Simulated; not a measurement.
Relaxation path of C2H8F2Si2 (intended: SMILES F[SiH2]CC[SiH2]F) (H8 moved onto C3). Method: PBE0/def2-TZVP, restricted.

```xyz
14

F      2.4116    -0.7934     1.3845
Si     1.7676     0.6733     0.8575
C      0.8353     0.4133    -0.7542
C     -0.2591    -0.6529    -0.6426
Si    -1.7848    -0.0398     0.2689
F     -2.3760     1.3492    -0.4829
H      0.8658     1.2135     1.8846
H      1.2769    -0.2973    -0.0096
H      1.5763     0.0846    -1.5130
H      0.4069     1.3800    -1.0942
H     -0.5811    -0.9407    -1.6656
H      0.1311    -1.5635    -0.1405
H     -1.4538     0.2600     1.6691
H     -2.8169    -1.0863     0.2380
```
Charge 0, spin multiplicity 1.

Energy above the end point at the optimiser's evaluations (trial steps that it rejected included):

(evaluation, kcal/mol): (1, 104.14); (3, 32.72); (5, 9.52); (7, 2.67); (9, 1.31); (10, 1.07); (12, 0.74); (14, 0.59); (16, 0.49); (18, 0.41); (20, 0.33); (22, 0.20); (24, 0.14); (26, 0.10); (28, 3.55); (29, 0.05); (31, 0.02); (33, 0.00); (35, 0.00); (37, 0.00)…

Distances along the way (Å):

```
evaluation  Si2–H10  Si2–C3  Si2–H8  C3–H8
----------  -------  ------  ------  -----
1              2.48    1.88    1.39   1.12
8              2.96    3.06    2.26   1.10
15             2.80    3.17    2.64   1.10
22             2.50    3.18    2.90   1.09
29             2.42    3.17    2.96   1.09
37             2.44    3.21    3.03   1.09
```

Outcome: it ends as a complex of C2H7FSi + FHSi (closest contact Si2···H10 2.4 Å), SMILES CC[SiH2]F.F[SiH]; minimum of the loosely bound pieces (C1). Distances between the pieces and their soft modes are only loosely converged. Another start of this set ends 45.6 kcal/mol lower at this level (the intended structure, SMILES F[SiH2]CC[SiH2]F; C2).
